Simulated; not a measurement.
Trial structure: [Al(Et)2]+ (intended: SMILES C[CH2][Al+][CH2]C), positions of Al1 and C10 exchanged.

```xyz
15

Al    -1.4596     2.2869    -1.0839
C      1.5348    -0.8018     0.9990
C      1.6172    -2.3223     0.7038
H      1.5425    -0.6404     2.0915
H      2.4367    -0.3012     0.6033
H      1.6552    -2.5228    -0.3667
H      0.7642    -2.8576     1.1205
H      2.5212    -2.7279     1.1545
C     -1.7104     0.8442    -0.5725
C     -0.0857     0.0215     0.2086
H     -2.5114     0.8593     0.1884
H     -2.0820     0.2190    -1.4043
H     -0.7016     2.3095    -1.8664
H     -1.1381     2.9462    -0.2778
H     -2.3830     2.6873    -1.4980
```
Charge +1, spin multiplicity 1.

**Question.** Describe the outcome of relaxing it with PBE0/def2-TZVP, restricted.

**Answer.** After 102 energy evaluations the energy has fallen by 533.6 kcal/mol and it ends as a complex of C4H7 + AlH3 (closest contact H12···H15 1.4 Å, total charge +1). Against the start: No longer counted as bonds: Al1–C9 (1.55 → 4.16 Å). Newly counted as bonds: C2–C10 (1.98 → 1.41 Å), C9–C10 (1.98 → 1.25 Å). The end point (C1): minimum of the loosely bound pieces.

Final geometry:
```xyz
15

Al    -0.9779     3.6384    -1.6786
C      0.7592    -1.3310     1.2377
C      1.4450    -2.4352     0.4382
H      0.4858    -1.6288     2.2627
H      1.4342    -0.4669     1.4173
H      1.7499    -2.0774    -0.5447
H      0.7799    -3.2890     0.3125
H      2.3309    -2.7662     0.9787
C     -1.3158    -0.0930     0.1180
C     -0.3723    -0.7200     0.6559
H     -2.3599    -0.3796     0.0273
H     -1.0470     0.9322    -0.3429
H      0.3919     4.4018    -1.7690
H     -2.4125     4.0320    -2.1814
H     -0.8915     2.1827    -0.9318
```

Another start of this set ends 91.8 kcal/mol lower at this level (bonds 2 Al–C, 2 C–C, 10 C–H; C1). Which piece holds the charge is not read from the run. Distances between the pieces and their soft modes are only loosely converged. Bonds are judged by distance (1.2 times the sum of covalent radii, 1.32 for bridging hydrogen, 1.5 where pieces are held stiffly; atoms across a flat four-ring of two O, N, S or halogen bridges, and doubly bridged s-block atoms, are not joined).
